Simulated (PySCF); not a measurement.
# Correlation energy of Db⁵⁹⁺ (dubnium, charge +59)

[Kr] 4d10, closed-shell 1S. All numbers are calculated (PySCF 2.14, scalar relativity by spin-free X2C-1e, in an even-tempered Gaussian basis (18 s from 9.2 bohr⁻², ratio 2.5; 14 p from 12 bohr⁻², ratio 2.5; 8 d from 12 bohr⁻², ratio 2.5; 4 f from 57 bohr⁻², ratio 2.7; 3 g from 86 bohr⁻², ratio 2.7)). Frozen: [Ar] 3d10; 18 electrons correlated; the 33 highest virtual orbitals of each spin left out.

```tsv
level	correlation energy (mhartree)
CCSD	-373.48
(T)	-0.40
CCSD(T)	-373.88
```

Diagnostics: T1 = 0.00015, D1 = 0.0003, largest double amplitude 0.005.

Cost of the coupled-cluster step: 54 s of wall time on 1 thread of Neoverse-V1 (shared host), for 18 correlated electrons.

Iterations:

```
CC2 = 0
CCSD nocc = 9, nmo = 108
frozen orbitals [0, 1, 2, 3, 4, 5, 6, 7, 8, 9, 10, 11, 12, 13, 122, 123, 124, 125, 126, 127, 128, 129, 130, 131, 132, 133, 134, 135, 136, 137, 138, 139, 140, 141, 142, 143, 144, 145, 146, 147, 148, 149, 150, 151, 152, 153, 154]
max_cycle = 100
direct = 0
conv_tol = 1e-08
conv_tol_normt = 1e-06
diis_space = 8
diis_start_cycle = 0
Init t2, MP2 energy = -36870.9814096938  E_corr(MP2) -0.373120442080589
Init E_corr(CCSD) = -0.373120442080586
cycle = 1  E_corr(CCSD) = -0.372971843027594  dE = 0.000148599053  norm(t1,t2) = 0.00133244
cycle = 2  E_corr(CCSD) = -0.3734739325617  dE = -0.000502089534  norm(t1,t2) = 9.74301e-05
cycle = 3  E_corr(CCSD) = -0.373483804261027  dE = -9.87169933e-06  norm(t1,t2) = 7.87516e-06
cycle = 4  E_corr(CCSD) = -0.373484930795686  dE = -1.12653466e-06  norm(t1,t2) = 2.94549e-07
cycle = 5  E_corr(CCSD) = -0.373484890483705  dE = 4.03119814e-08  norm(t1,t2) = 1.40361e-08
cycle = 6  E_corr(CCSD) = -0.373484890018994  dE = 4.64711269e-10  norm(t1,t2) = 3.91142e-10
CCSD converged
E(CCSD) = -36870.98177414171  E_corr = -0.3734848900189935
CCSD(T) correction = -0.000397314179301762
```

At this charge the one-electron X2C treatment keeps the bare 1/r₁₂, with no two-electron picture change or Breit term. The effect here is smaller than on the frozen 1s shell; and a scalar Hamiltonian misses the large spin-orbit splitting of the p shells, which matters for ns² → np² pairs.
